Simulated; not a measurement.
Geometry optimisation, RKS PBE0-D4/def2-SVP.

Input file:

```yaml
crystal:
  periodic: [false, false, false]
  atoms:
    - { symbol: Ta, position_ang: [0.0, 0.0, 0.0] }
    - { symbol: "N", position_ang: [2.51, 0.0, 0.0] }
    - { symbol: H, position_ang: [3.04, -0.5118, 0.762] }
    - { symbol: H, position_ang: [3.04, 0.5118, -0.762] }
    - { symbol: Cl, position_ang: [0.0, 0.0, 2.47] }
    - { symbol: Cl, position_ang: [0.0, 0.0, -2.47] }
    - { symbol: O, position_ang: [-1.01, 1.7493, 0.0] }
    - { symbol: H, position_ang: [-1.4859, 1.8638, 0.8834] }
    - { symbol: Cl, position_ang: [-1.235, -2.139, 0.0] }
    - { symbol: H, position_ang: [0.6622, -1.6867, 1.0613] }
    - { symbol: H, position_ang: [1.7064, -1.2936, 0.814] }
basis:
  gaussian: { orbitals: def2-SVP }
hamiltonian:
  xc: pbe0
  dispersion: d4
relax:
  f_tol: 0.15
  max_steps: 25
  restrain:
    - { distance: [0, 9], at: 1.8, k: 30.0 }
    - { distance: [10, 1], at: 1.06, k: 30.0 }
    - { distance: [0, 1], at: 3.36, k: 30.0 }
    - { distance: [10, 9], at: 1.86, k: 30.0 }
```

Command:

```bash
$ dft run input.yaml --threads 4 --pin off --max-ram 5120MiB --backend cpu --events-out ev --progress --plain --runs-dir out
```

Where does it end, and by what steps?

It did not converge within its limit. The restraints hold the end off the free minimum; the threshold counts their pulls, which the force column leaves out. Restrained pairs: Ta1–H10 (2.10 → 1.79 Å), N2–H11 (1.73 → 1.04 Å), Ta1–N2 (2.51 → 3.36 Å), H10–H11 (1.14 → 1.87 Å). After 24 steps the energy has fallen by 4.385 eV (the restraints' own energy left out); H8 moved furthest, 2.57 Å.

| step | energy less start (eV) | largest force component (eV/Å) | accepted |
| --- | --- | --- | --- |
| 0 | 0.0000 | 3.855 | yes |
| 1 | 1.1198 | 4.049 | yes |
| 2 | 1.2767 | 4.762 | yes |
| 3 | 0.1568 | 3.527 | yes |
| 4 | -1.5601 | 1.970 | yes |
| 5 | -2.5497 | 1.633 | yes |
| 6 | -3.0252 | 2.254 | yes |
| 7 | -3.3659 | 1.576 | yes |
| 8 | -3.5588 | 1.077 | yes |
| 9 | -3.7136 | 0.950 | yes |
| 10 | -3.8451 | 0.842 | yes |
| 11 | -3.9218 | 0.893 | yes |
| 12 | -4.0187 | 0.821 | yes |
| 13 | -4.0751 | 0.844 | yes |
| 14 | -4.1190 | 0.823 | yes |
| 15 | -4.1558 | 0.832 | yes |
| 16 | -4.1953 | 0.773 | yes |
| 17 | -4.2207 | 0.905 | yes |
| 18 | -4.2474 | 0.722 | yes |
| 19 | -4.2836 | 0.891 | yes |
| 20 | -4.3169 | 0.790 | yes |
| 21 | -4.3560 | 0.664 | yes |
| 22 | -4.3639 | 0.972 | yes |
| 23 | -4.3470 | 1.279 | no |
| 24 | -4.3850 | 0.665 | yes |

```xyz
11
Properties=species:S:1:pos:R:3
Ta -0.732 -0.661 0.200
N 2.351 0.669 0.315
H 2.894 0.889 1.151
H 2.928 0.887 -0.499
Cl -0.561 -1.153 2.475
Cl -0.341 -1.119 -2.056
O -0.192 1.072 0.239
H 0.897 1.119 0.269
Cl -2.981 -1.241 0.085
H 0.786 -1.609 0.266
H 2.180 -0.361 0.311
```

Run time: 92 s on 4 threads of Arm Neoverse V1 (shared host), peak memory 0.45 GiB.
